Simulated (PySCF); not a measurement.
**Electric field gradients and quadrupole coupling constants**

Compound: Mo(py)(CO)5, C10H5MoNO5 (singlet state).
Geometry (PBE0-D3(BJ)/def2-SVP, Å), atoms numbered from 1 in this order:
```xyz
22
C10H5MoNO5 angstrom
Mo    -0.0173    0.0008   -1.6853
N     -0.0038   -0.0045    0.6004
C      0.7802   -0.8500    1.2855
C      0.8206   -0.8864    2.6739
C      0.0147   -0.0101    3.3950
C     -0.8009    0.8691    2.6883
C     -0.7786    0.8380    1.2995
H      1.4000   -1.5243    0.6906
H      1.4802   -1.5972    3.1742
H      0.0217   -0.0125    4.4873
H     -1.4535    1.5783    3.2000
H     -1.4068    1.5141    0.7156
C     -0.0297    0.0034   -3.6648
O     -0.0373    0.0047   -4.8160
C      2.0243    0.0243   -1.7330
O      3.1683    0.0391   -1.7950
C     -2.0590   -0.0150   -1.7003
O     -3.2040   -0.0188   -1.7459
C     -0.0272    2.0416   -1.7284
O     -0.0405    3.1858   -1.7919
C     -0.0114   -2.0405   -1.7239
O     -0.0040   -3.1850   -1.7830
```

Field gradients from the PBE0/pcSseg-1 (def2-TZVP on Mo) density (PySCF, non-relativistic but for the core potentials past Kr), principal values in atomic units, ordered |Vxx| ≤ |Vyy| ≤ |Vzz|:

```
atom     Vxx     Vyy      Vzz
  N2  0.2639  0.4597  -0.7236
 O14  0.0530  0.0608  -0.1138
 O16  0.1122  0.1456  -0.2578
 O18  0.1125  0.1448  -0.2573
 O20  0.1095  0.1453  -0.2548
 O22  0.1126  0.1435  -0.2561
```

Question: Find the asymmetry η = (Vxx − Vyy)/Vzz and the couplings χ = eQV/h (234.96 MHz × Q in barn × V in au), with Q(14N) = 0.02044 b, Q(17O) = −0.0256 b.

Answer: 
| atom | environment | nucleus | η | χzz (MHz) | χxx (MHz) | χyy (MHz) |
| --- | --- | --- | --- | --- | --- | --- |
| N2 | nitrogen bonded to 2 C and Mo | 14N | 0.27 | -3.475 | 1.268 | 2.208 |
| O14 | oxygen bonded to C | 17O | 0.07 | 0.685 | -0.319 | -0.366 |
| O16 | oxygen bonded to C | 17O | 0.13 | 1.551 | -0.675 | -0.876 |
| O18 | oxygen bonded to C | 17O | 0.13 | 1.548 | -0.677 | -0.871 |
| O20 | oxygen bonded to C | 17O | 0.14 | 1.533 | -0.659 | -0.874 |
| O22 | oxygen bonded to C | 17O | 0.12 | 1.540 | -0.677 | -0.863 |

Question: What is Vzz at O14 in SI units (1 au = 9.71736 × 10²¹ V/m²)?

Answer: -0.1138 au = -1.106 × 10²¹ V/m².

Question: And the gradient at the other heavy atoms, for which no coupling is worked out here?

Answer: 
| atom | environment | Vzz (au) | η |
| --- | --- | --- | --- |
| C3 | carbon bonded to C, N and H | 0.322 | 0.72 |
| C4 | carbon bonded to 2 C and H | 0.322 | 0.09 |
| C5 | carbon bonded to 2 C and H | 0.403 | 0.10 |
| C6 | carbon bonded to 2 C and H | 0.322 | 0.10 |
| C7 | carbon bonded to C, N and H | 0.322 | 0.72 |
| C13 | carbon bonded to Mo and O | -0.730 | 0.00 |
| C15 | carbon bonded to Mo and O | -0.777 | 0.04 |
| C17 | carbon bonded to Mo and O | -0.777 | 0.04 |
| C19 | carbon bonded to Mo and O | -0.776 | 0.05 |
| C21 | carbon bonded to Mo and O | -0.776 | 0.04 |

Were the hydrogens deuterons (Q(2H) = 0.00286 b), χzz would run from 198 kHz (H8 and H12) to 203 kHz (H9 and H11).

Isolated species at its PBE0-D3(BJ)/def2-SVP geometry, gas phase. Atoms past krypton carry effective core potentials; spin–orbit coupling is left out. With a basis this small, the couplings can be 20 % off.

The run behind these numbers computed NMR shieldings as well. On 2 threads, Intel Xeon Platinum 8488C (x86_64), no GPU, shared host with 96 logical CPUs at a one-minute load of 24, this took 1.9 min wall, 4.4 min CPU (grids of density and orbitals included) and 2.7 GiB of memory at its peak.
